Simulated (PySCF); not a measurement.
Deuteron quadrupole couplings in `C[SiH](C)/C=C/CF`

Species: C5H11FSi.
Geometry (GFN2-xTB, Å), atoms numbered from 1 in this order:
```xyz
18
C5H11FSi angstrom
C     -1.7553    1.2510    1.2998
Si    -1.0467   -0.2711    0.4022
C     -2.1581   -0.7307   -1.0737
C      0.6811    0.1405   -0.2330
C      1.7845   -0.5021    0.1188
C      3.1651   -0.1958   -0.3717
F      3.1878    0.8555   -1.2535
H     -1.8181    2.1102    0.6375
H     -2.7546    1.0558    1.6778
H     -1.1341    1.5340    2.1444
H     -0.9539   -1.4084    1.3351
H     -2.2337    0.0868   -1.7855
H     -3.1648   -0.9750   -0.7475
H     -1.7682   -1.5931   -1.6063
H      0.7837    0.9593   -0.9356
H      1.7580   -1.3290    0.8156
H      3.5933   -1.0588   -0.8981
H      3.8251    0.0773    0.4620
```

Level: PBE0/pcSseg-1 (PySCF, non-relativistic); Q(2H) = 0.00286 b; rigid geometry, the same for H and D, with no vibrational averaging.

Question: Rank these positions by the coupling χzz of a deuteron there, largest first.
A. H15 (vinylic hydrogen)
B. H17 (methylene hydrogen)
C. H11 (Si–H hydrogen)

Answer: A (218 kHz), B (191 kHz), C (105 kHz).

Q: Tabulate Vzz, the asymmetry η and χzz = 234.96 MHz × Q × Vzz for every hydrogen position.

A: 
```tsv
atom	bonded to	bond length (Å)	Vzz (au)	η	χzz (kHz)
H8	C1	1.087	0.3250	0.01	218
H9	C1	1.086	0.3262	0.01	219
H10	C1	1.086	0.3257	0.01	219
H11	Si2	1.474	0.1556	0.02	105
H12	C3	1.087	0.3250	0.01	218
H13	C3	1.086	0.3262	0.01	219
H14	C3	1.086	0.3258	0.01	219
H15	C4	1.084	0.3239	0.03	218
H16	C5	1.082	0.3237	0.07	218
H17	C6	1.098	0.2841	0.09	191
H18	C6	1.098	0.2842	0.09	191
```

Q: Average by the element that carries the hydrogen.

A: on C: 213 kHz over 10 positions, mean bond length 1.088 Å; on Si: 105 kHz over 1 position, mean bond length 1.474 Å.

Q: How does χzz go with the bond length over the 10 C–H bonds?

A: A straight-line fit has a slope of -20.1 kHz for each 0.01 Å, with a correlation coefficient of -0.95, over lengths from 1.082 to 1.098 Å. The longer bonds have the smaller couplings here.

Q: A static deuteron (I = 1) shows a doublet split by (3/2)χ, (3/4)χ(1 + η) and (3/4)χ(1 − η) with the field along z, y and x of the gradient. What are these for H8?

A: With |χ| = 218.4 kHz and η = 0.012: 328, 166 and 162 kHz, to first order and without motion.

Geometry: GFN2-xTB, one conformer, isolated molecule. GFN2-xTB bond lengths can be off by several hundredths of an ångström, more for odd bonds, and the gradients follow them. These gradients aren't converged with respect to the basis.

Time and hardware: the PBE0/pcSseg-1 NMR shielding run behind this (18 atoms in its input) took 62 s of wall time on one thread of Arm Neoverse N1, with a peak memory of 0.87 GiB. The host was shared with other jobs, which can slow a run.
